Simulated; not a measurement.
All-electron atom: Sr2+ in [Kr] (the NIST ground configuration).

All-electron calculation, scalar-relativistic Kohn-Sham, AM05, spin-polarised, spherical densities, point nucleus. Program: a radial shooting solver on a logarithmic mesh with Libxc functionals.

Energy parts (eV):
total: -86406.564
kinetic: 88587.319
electron-nucleus: -207693.486
Hartree: 35450.377
exchange-correlation: -2750.775

Orbitals (lengths in bohr, moments of r in powers of bohr):
[
 {"orbital": "1s", "occ.": "2", "eigenvalue (eV)": "-15928.79", "<1/r>": "38.96"},
 {"orbital": "2s", "occ.": "2", "eigenvalue (eV)": "-2169.472", "<1/r>": "8.693"},
 {"orbital": "2p", "occ.": "6", "eigenvalue (eV)": "-1930.251", "<1/r>": "8.491"},
 {"orbital": "3s", "occ.": "2", "eigenvalue (eV)": "-346.9491", "<1/r>": "2.915"},
 {"orbital": "3p", "occ.": "6", "eigenvalue (eV)": "-269.7757", "<1/r>": "2.761"},
 {"orbital": "3d", "occ.": "10", "eigenvalue (eV)": "-142.1279", "<1/r>": "2.508"},
 {"orbital": "4s", "occ.": "2", "eigenvalue (eV)": "-54.6765", "<1/r>": "0.9944"},
 {"orbital": "4p", "occ.": "6", "eigenvalue (eV)": "-36.4928", "<1/r>": "0.8577"}
]

The highest occupied level is 4p at -36.493 eV. The density falls to 0.001 e/bohr^3 at r = 3.33 bohr. For comparison, the ionisation energy in NIST's Atomic Spectra Database is 42.884 eV (measured). In exact Kohn-Sham theory the highest level is minus the ionisation energy, but local and semilocal functionals leave it too shallow, through self-interaction and a potential that decays too fast; potentials with the right tail come closer. Summed over all electrons, <r^2> = 26.18 bohr^2, which gives a Langevin (diamagnetic) susceptibility term of -20.7 x 10^-6 cm^3/mol.

The calculation behind this took 0.22 s of wall time on one thread (processor not recorded).
